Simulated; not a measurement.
Values are calculated unless marked as measured or tabulated.
Ir, 77 electrons, occupied as [Xe] 4f14 5d7 6s2. Level of theory: scalar-relativistic Kohn-Sham, LDA (Slater exchange, Perdew-Wang correlation), spin-unpolarised, spherical densities, point nucleus (a radial shooting solver on a logarithmic mesh with Libxc functionals).

Normalised radial functions P(r) = r R(r), r in bohr:

| r | 5s | 4f |
|---|---|---|
| 0.002198 | 0.1301 | 0.0000 |
| 0.002979 | 0.1554 | 0.0000 |
| 0.004037 | 0.1801 | 0.0000 |
| 0.005471 | 0.1998 | 0.0000 |
| 0.007475 | 0.2071 | 0.0000 |
| 0.01013 | 0.1909 | 0.0001 |
| 0.01373 | 0.1390 | 0.0004 |
| 0.01861 | 0.0422 | 0.0011 |
| 0.02522 | -0.0956 | 0.0032 |
| 0.03418 | -0.2412 | 0.0089 |
| 0.04632 | -0.3212 | 0.0240 |
| 0.06277 | -0.2415 | 0.0607 |
| 0.08508 | 0.0341 | 0.1420 |
| 0.1153 | 0.3663 | 0.3011 |
| 0.1563 | 0.4333 | 0.5651 |
| 0.2118 | 0.0215 | 0.9158 |
| 0.287 | -0.5524 | 1.2478 |
| 0.389 | -0.5766 | 1.3967 |
| 0.5272 | 0.1691 | 1.2694 |
| 0.7145 | 1.0034 | 0.9314 |
| 0.9761 | 1.1783 | 0.5330 |
| 1.323 | 0.7482 | 0.2368 |
| 1.793 | 0.2825 | 0.0774 |
| 2.43 | 0.0610 | 0.0174 |
| 3.293 | 0.0067 | 0.0024 |
| 4.463 | 0.0003 | 0.0002 |
| 6.048 | 0.0000 | 0.0000 |
| 8.197 | 0.0000 | 0.0000 |

5s: eigenvalue -98.298 eV, 4 radial nodes at r = 0.0206, 0.0825, 0.214, 0.499 bohr, <r> = 0.977 bohr, 90 % of the charge inside 1.40 bohr. 4f: eigenvalue -62.539 eV, 0 radial nodes, <r> = 0.535 bohr, 90 % of the charge inside 0.869 bohr.

Cost: the run behind this took 0.2 s on one thread (processor not recorded).
